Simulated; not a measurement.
All-electron atom: Pa+ in [Rn] 5f2 7s2. Calculated with a radial shooting solver on a logarithmic mesh with Libxc functionals: scalar-relativistic Kohn-Sham, PBEsol, spin-polarised, spherical densities, finite nucleus; open shells are filled with parallel spins first (spin-orbit coupling, left out, can overturn this in heavy ions); Fermi nuclear charge, rms radius 5.6995 fm; hard spherical wall at 6 bohr.

Normalised radial functions P(r) = r R(r), r in bohr:

r,6p up,6p down
0.0008551,0.0016,0.0016
0.0009955,0.0020,0.0020
0.00115,0.0025,0.0025
0.001338,0.0032,0.0032
0.001546,0.0041,0.0040
0.0018,0.0052,0.0051
0.002078,0.0065,0.0065
0.0024,0.0082,0.0081
0.002794,0.0104,0.0103
0.003227,0.0130,0.0129
0.003757,0.0165,0.0163
0.004338,0.0205,0.0203
0.005051,0.0258,0.0255
0.005833,0.0319,0.0316
0.00679,0.0397,0.0393
0.007842,0.0486,0.0481
0.009057,0.0590,0.0584
0.01054,0.0717,0.0710
0.01218,0.0854,0.0845
0.01418,0.1011,0.1001
0.01637,0.1167,0.1155
0.01906,0.1329,0.1316
0.02201,0.1465,0.1450
0.02562,0.1568,0.1552
0.02959,0.1601,0.1585
0.03418,0.1544,0.1528
0.03979,0.1353,0.1339
0.04595,0.1024,0.1014
0.05349,0.0513,0.0508
0.06178,-0.0106,-0.0105
0.07192,-0.0841,-0.0832
0.08306,-0.1510,-0.1495
0.09669,-0.2037,-0.2017
0.1117,-0.2208,-0.2186
0.129,-0.1932,-0.1912
0.1501,-0.1108,-0.1096
0.1734,0.0087,0.0086
0.2018,0.1509,0.1494
0.2331,0.2624,0.2598
0.2714,0.3115,0.3084
0.3134,0.2645,0.2618
0.3649,0.1149,0.1136
0.4214,-0.0891,-0.0885
0.4866,-0.2952,-0.2924
0.5665,-0.4409,-0.4364
0.6543,-0.4545,-0.4495
0.7617,-0.3153,-0.3111
0.8796,-0.0625,-0.0606
1.024,0.2657,0.2644
1.183,0.5589,0.5546
1.377,0.7803,0.7743
1.59,0.8709,0.8657
1.836,0.8444,0.8419
2.138,0.7195,0.7210
2.469,0.5539,0.5586
2.874,0.3757,0.3824
3.319,0.2335,0.2403
3.864,0.1245,0.1300
4.463,0.0591,0.0625
5.195,0.0207,0.0223
6,0.0000,0.0000

6p up: eigenvalue -28.760 eV, 4 radial nodes at r = 0.0604, 0.172, 0.397, 0.907 bohr, <r> = 1.85 bohr, 90 % of the charge inside 2.67 bohr. 6p down: eigenvalue -27.863 eV, 4 radial nodes at r = 0.0604, 0.172, 0.397, 0.906 bohr, <r> = 1.86 bohr, 90 % of the charge inside 2.69 bohr.

The calculation behind this took 0.38 s of wall time on one thread (processor not recorded).
